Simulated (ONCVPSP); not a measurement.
# Os (Z = 76): ONCV pseudisation with LDA (Perdew-Wang 92), fully relativistic reference atom.

```json
{
 "Element": "Os (Z = 76)",
 "Generator": "ONCVPSP 4.0.1",
 "Type": "optimised norm-conserving Vanderbilt (ONCV)",
 "Functional": "LDA (Perdew-Wang 92)",
 "Relativity": "fully relativistic",
 "Frozen core": "[Kr] 4d10 4f14",
 "Valence charge": "16",
 "Reference configuration": "5s2 5p6 5d6 6s1.5 6p0.5",
 "Partial waves": "5s+6s: rc 1.65 bohr, ncon 4, nbas 9, qcut 8.3 1/bohr, 3 projectors, debl 2.5 Ha; 5p+6p: rc 1.95 bohr, ncon 3, nbas 7, qcut 6.2 1/bohr, 3 projectors, debl 4 Ha; 5d: rc 1.80 bohr, ncon 4, nbas 7, qcut 6.3 1/bohr, 2 projectors, debl 1 Ha",
 "Local potential": "polynomial inside 1.55 bohr (lpopt 3, dvloc0 1 Ha)",
 "Core correction": "Teter function, fcfact 5.25, rcfact 1.55"
}
```

Open shells are filled in proportion to 2j + 1.

Problem. Estimate the cutoffs (Ha) at which the residual kinetic energy of the hardest occupied pseudo-wave falls to 1 and 0.1 mHa per electron.

Solution. 23 Ha and 27 Ha.

Problem. What does a ghost test show?

Solution. No bound ghost flagged; GHOST(+) flagged for s at 549.0 eV.

Its largest configuration-test error is -4.4 meV (5s2 5p6 5d6 6s0 6p0). 1 of 4 tests not solved or not reliable.

The ONCVPSP run behind this took 7.7 s on one thread (processor not recorded).
